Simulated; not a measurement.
Values are calculated unless marked as measured or tabulated.
Pu XXVIII, configuration [Kr] 4d10 4f14 5s2 5p5. Code: a radial shooting solver on a logarithmic mesh with Libxc functionals. Model: Dirac Kohn-Sham, exchange-only B88, spin-unpolarised, spherical densities, finite nucleus; open shells are shared between the two j in proportion to 2j + 1; Fermi nuclear charge, rms radius 5.8948 fm.

Radial electron density D(r) = 4 pi r^2 rho(r):

| r (bohr) | D(r) (e/bohr) |
|---|---|
| 0.0009054 | 22.65 |
| 0.00117 | 31.41 |
| 0.001523 | 43.27 |
| 0.001983 | 58.37 |
| 0.002582 | 76.66 |
| 0.003362 | 97.28 |
| 0.004343 | 117.6 |
| 0.005656 | 135.5 |
| 0.007364 | 146.1 |
| 0.009589 | 146.5 |
| 0.01249 | 138.2 |
| 0.01613 | 129.8 |
| 0.021 | 133.3 |
| 0.02735 | 154.5 |
| 0.03561 | 178.4 |
| 0.046 | 178.9 |
| 0.0599 | 155.4 |
| 0.07799 | 148.1 |
| 0.1016 | 171.9 |
| 0.1322 | 168.6 |
| 0.1708 | 124.3 |
| 0.2224 | 112.4 |
| 0.2896 | 126.0 |
| 0.3771 | 92.05 |
| 0.4911 | 45.87 |
| 0.6344 | 24.24 |
| 0.826 | 9.344 |
| 1.076 | 1.462 |
| 1.401 | 0.06595 |
| 1.824 | 0.0006150 |

D(r) has 4 maxima, at r = 0.00850, 0.0408, 0.115, 0.283 bohr, and minima at 0.0175, 0.0720, 0.204 bohr, inside which lie 2.08, 10.85, 30.26 electrons.

Time and hardware: the run behind this took 0.16 s of wall time on one thread (processor not recorded).
